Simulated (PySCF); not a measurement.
B(H)2(Cl)(NH3) (BClH₅N), SMILES BCl.N (of its parts, which are bonded in the computed structure), neutral, multiplicity 1. Atoms are numbered in the order given.

```xyz
8

B      0.8141    -0.4313     0.0000
H      1.4325    -0.5810     1.0162
H      1.4325    -0.5810    -1.0162
Cl    -0.1563     1.1689     0.0000
N     -0.3494    -1.5824     0.0000
H     -0.9419    -1.4797    -0.8209
H      0.0522    -2.5173     0.0000
H     -0.9419    -1.4797     0.8209
```
Charge 0, spin multiplicity 1.

Geometry: B3LYP-D3(BJ)/def2-TZVP.

Computed with PySCF with B3LYP-D3(BJ)/def2-TZVP.

Frequencies are harmonic and unscaled.

```tsv
mode	ν (cm⁻¹)	IR (km/mol)	moving atoms (share of kinetic energy)
1	206	0.1	H 94 %
2	281	15.9	N 35 %, H 27 %, Cl 26 %, B 13 %
3	596	21.6	B 47 %, Cl 27 %, H 20 %
4	668	1.0	H 94 %
5	676	39.3	B 52 %, N 30 %, H 17 %
6	875	16.1	H 68 %, B 17 %, N 14 %
7	880	4.0	H 86 %, B 11 %
8	1087	21.5	H 76 %, N 12 %, B 11 %
9	1153	199.8	H 80 %, B 17 %
10	1213	46.2	H 92 %
11	1354	155.0	H 84 %, N 16 %
12	1644	37.2	H 95 %
13	1663	26.4	H 95 %
14	2511	152.2	H 96 %
15	2569	177.4	H 88 %, B 12 %
16	3428	3.6	H 98 %
17	3529	39.0	H 92 %, N 8 %
18	3535	30.9	H 92 %, N 8 %
```
